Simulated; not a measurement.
Harmonic frequencies (cm⁻¹) at PBE0-D4/def2-TZVP from the program: 42, 87, 102, 192, 215, 233, 247, 257, 356, 458, 551, 590, 670, 715, 1026, 1150, 1173, 1188, 1472, 1486, 1490, 1542, 3033, 3113, 3123, 3583, 3686.

Each molecule was computed in one conformer, which needn't be the lowest.

Task: Which molecule is it?
A. `C[O][W]([NH2])(=[O])=[S]`
B. `[CH3][W]([NH2])(=[O])=[S]`
C. `[NH]=[W](=[NH])([NH2])[NH2]`
D. `C[O][W]([OH])([OH])([OH])=[S]`

Result: A.

Wall times of runs on species here: PBE0-D4/def2-TZVP vibrational analysis (4 runs), 58 s to 3.6 min each. They ran on 2 to 4 threads of various AMD EPYC, Arm Neoverse and Intel Xeon processors (where recorded), plus one NVIDIA H100 GPU for 2 of the runs. Some shared hosts and GPUs; development build.
